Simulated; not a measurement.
`OC1N[B]1[GeH3]`, charge 0, multiplicity 1.

(1) Give a relaxed structure at PBE0-D4/def2-TZVP. (Estimate.)

Answers

(1) Computed: 
Z-matrix (Å, degrees):
```
C
N 1 1.445
B 1 1.565 2 53.2
O 1 1.395 2 118.3 3 113.9
H 1 1.087 2 116.2 3 -114.4
H 2 1.006 1 136.8 3 -178.6
Ge 3 2.037 1 155.3 2 173.2
H 4 0.960 1 109.4 2 -72.4
H 7 1.538 3 112.5 1 -173.2
H 7 1.538 3 110.3 1 65.6
H 7 1.539 3 109.9 1 -52.8
```
This is one stationary point; other conformers may exist.

Wall time of a run on this molecule (11 atoms): PBE0-D4/def2-TZVP relaxation, 42 s. It ran on 4 threads of Arm Neoverse V2. The host was shared, so the time is rough. The program was a development build.
